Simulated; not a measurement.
A set of 12 reactions (redistribution), with CCSD(T)/CBS values in kJ/mol:

| reaction | ΔE |
| --- | --- |
| `F[BH][GaH][F]` + `[SiH3]Br` → `[F][GaH][Br]` + `FB[SiH3]` | -35.0 |
| `[NH2][SbH][OH]` + `C[Si](O)(F)Cl` → `[CH3][SbH][NH2]` + `O[Si](O)(F)Cl` | -59.0 |
| `BNCO` + `Cl[Si](Cl)(Cl)I` → `OCNBCl` + `Cl[SiH](Cl)I` | 11.5 |
| `O[SiH](O)[CH2][GeH3]` + `C=C=[CH][GeH3]` → `O[SiH](O)[GeH3]` + `C=C=C[CH2][GeH3]` | 49.6 |
| `[CH3][Al]([Cl])[BH]O` + `CN[SiH](C)O` → `C[NH][Al]([CH3])[Cl]` + `C[SiH](O)BO` | -29.7 |
| `F[SiH2]S[SiH2]Cl` + `C[O][Sc]([OH])[OH]` → `CO[SiH2]S[SiH2]Cl` + `[OH][Sc]([OH])[F]` | -7.3 |
| `O[CH2][AlH][Cl]` + `[CH3][Zn][N](C)C` → `C[N](C)[AlH][Cl]` + `[CH3][Zn][CH2]O` | -65.8 |
| `[SiH3][O][GeH2][SiH3]` + `CO[SiH2]B(O)F` → `O[B](F)[GeH2][SiH3]` + `CO[SiH2]O[SiH3]` | -112.0 |
| `F[SiH2]S[SiH2]Cl` + `BCC(C)C` → `CC(C)[SiH2]Cl` + `BCS[SiH2]F` | 83.8 |
| `C[Si](C)([SiH3])Cl` + `CCBS` → `[SiH3]CBS` + `C[Si](C)(C)Cl` | -71.7 |
| `BNCC=C` + `F[SiH2]C(F)[SiH3]` → `BC(F)[SiH2]F` + `C=CCN[SiH3]` | 82.3 |
| `CN(C)[Si]Br` + `C[N](C)[In]([NH2])[OH]` → `CN(C)[Si]N(C)C` + `[NH2][In]([OH])[Br]` | -76.3 |

Isolated molecules relaxed with PBE0-D4/def2-TZVP; ΔE leaves out vibrations. CBS: MP2 limit from def2 TZ/QZ plus the TZ coupled-cluster correction, frozen cores. This one scheme is used for every species. Functionals use def2-TZVPP. B3LYP here is the variant with VWN-RPA as its local correlation; programs differ in this. def2 core potentials past Kr. For Br, Ga, Ge, I, In, Sb, Sc outer-core shells are correlated without core-valence functions, which leaves a few kJ/mol of doubt a bond. Scalar relativity is left out up to krypton. One conformer a species, not always the lowest.

(1) Give the mean, mean absolute and largest difference (level minus CCSD(T)/CBS, kJ/mol) for: PBE-D4, B3LYP-D4, ωB97X-V, ωB97M-V, B3LYP, HF/def2-TZVPP, MP2/def2-TZVPP, SCS-MP2/def2-TZVPP, CCSD(T)/def2-TZVPP, HF/def2-QZVPP, MP2/def2-QZVPP, SCS-MP2/def2-QZVPP, HF/CBS(def2), CCSD/CBS(def2). (An estimate is asked.)

The largest T1 diagnostic in the set is 0.016, for `[OH][Sc]([OH])[F]` (customary mark 0.02).

CCSD(T)/CBS is a level of theory with its own doubt, and the functionals carry their triple-zeta basis error, so these figures describe this set and don't rank the functionals.

Answers

(1) Computed: 
| level | mean | mean absolute | largest |
| --- | --- | --- | --- |
| PBE-D4 | 0.6 | 6.9 | -16.4 |
| B3LYP-D4 | -1.6 | 4.5 | -9.4 |
| ωB97X-V | -1.1 | 4.6 | -11.6 |
| ωB97M-V | -1.5 | 3.3 | -9.9 |
| B3LYP | -0.8 | 4.5 | -9.5 |
| HF/def2-TZVPP | -4.3 | 7.1 | -23.7 |
| MP2/def2-TZVPP | -1.7 | 3.5 | 8.7 |
| SCS-MP2/def2-TZVPP | -1.3 | 3.3 | 6.9 |
| CCSD(T)/def2-TZVPP | -1.8 | 3.3 | -6.6 |
| HF/def2-QZVPP | -4.1 | 6.7 | -23.8 |
| MP2/def2-QZVPP | -0.6 | 2.8 | -8.8 |
| SCS-MP2/def2-QZVPP | -0.3 | 1.8 | 5.6 |
| HF/CBS(def2) | -4.1 | 6.6 | -23.8 |
| CCSD/CBS(def2) | -0.5 | 0.9 | -2.4 |

Wall times of runs on species here (4 to 19 atoms): PBE-D4/def2-TZVPP single point (47 runs), 0.8 to 17 s each on 2 to 4 threads, plus one NVIDIA H100 GPU for 6 of the runs; B3LYP-D4/def2-TZVPP single point (47 runs), 1.2 to 15 s each on 2 to 4 threads, plus one NVIDIA H100 GPU for 6 of the runs; B97M-V/def2-TZVPP single point (33 runs), 2.3 to 20 s each on 2 to 4 threads, plus one NVIDIA H100 GPU for 2 of the runs; CCSD(T)/def2-QZVPP single point (3 runs), 14 to 89 s each on 2 to 4 threads, plus one NVIDIA H100 GPU for 2 of the runs; PBE0-D4/def2-TZVP relaxation (47 runs), 5.5 s to 12 min each on 2 to 4 threads, plus one NVIDIA H100 GPU for 10 of the runs; PBE0-D4/def2-TZVP vibrational analysis (32 runs), 20 s to 4.7 min each on 2 to 4 threads, plus one NVIDIA H100 GPU for 3 of the runs. They ran on various AMD EPYC, Arm Neoverse and Intel Xeon processors (where recorded). Some hosts and some GPUs were shared with other jobs. The program was a development build.
